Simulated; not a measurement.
Consider the formal exchange of groups at a Cu–I bond: `[Cu][I]` + `[Cu][Br]` → `[Cu][Cu]` + `BrI`.

Program: an electronic-structure code. Geometries: PBE0-D4/def2-TZVP. ΔE: electronic, gas phase. CBS: MP2 limit from def2 TZ/QZ plus the TZ coupled-cluster correction, frozen cores. DFT in def2-TZVPP. B3LYP here is the variant with VWN-RPA as its local correlation; programs differ in this. Elements past krypton have def2 core potentials. For Br, I outer-core shells are correlated without core-valence functions, which leaves a few kJ/mol of doubt a bond. Scalar relativity is left out up to krypton.

`[Cu][I]`:

Cartesian coordinates in Å:
```
Cu -0.667 -0.214 -0.959
I 0.667 0.214 0.959
```

`[Cu][Br]`:

```xyz
2

Cu    0.963   -0.202   -0.500
Br   -0.963    0.202    0.500
```

`[Cu][Cu]`:

Z-matrix (Å, degrees):
```
Cu
Cu 1 2.284
```

`BrI`:

Cartesian coordinates in Å:
```
Br -0.419 1.109 0.337
I 0.419 -1.109 -0.337
```

| level | ΔE (kcal/mol) | difference from CCSD(T)/CBS |
| --- | --- | --- |
| r2SCAN-D4 | 54.1 | -3.5 |
| ωB97M-V | 58.7 | 1.1 |
| PBE-QIDH | 64.1 | 6.5 |
| BLYP | 41.6 | -16.0 |
| B3LYP | 48.8 | -8.8 |
| BHLYP | 59.5 | 1.9 |
| HF/def2-SVP | 79.3 | 21.7 |
| MP2/def2-QZVPP | 64.0 | 6.4 |
| MP2/CBS(def2) | 63.3 | 5.7 |
| CCSD/CBS(def2) | 61.4 | 3.8 |
| CCSD(T)/CBS | 57.6 | 0 |

Largest T1 diagnostic among the species: 0.027, so the coupled-cluster value is less sure than usual.

Leaving LDA and LC-ωPBE aside and taking each functional with its dispersion term where it has one, the values, not all of them listed here, spread over 22.6 kcal/mol, from BLYP-D4 to PBE-QIDH. LDA lies +1.4 kcal/mol from PBE without D4. At CCSD(T), def2-SVP lies +6.6 kcal/mol from the extrapolated value and def2-TZVPP +1.4 kcal/mol.

Wall times of runs on species here (2 atoms): CCSD(T)/def2-SVP single point, 0.45 s on 4 threads; PBE0-D4/def2-TZVPP single point (4 runs), 0.5 to 1.6 s each on 2 to 4 threads; wB97M-V/def2-TZVPP single point (4 runs), 2 to 5 s each on 2 to 4 threads; PBE0-D4/def2-TZVP vibrational analysis (4 runs), 5.5 to 19 s each on 2 to 4 threads. They ran on various AMD EPYC and Arm Neoverse processors. The hosts were shared with other jobs. The program was a development build.
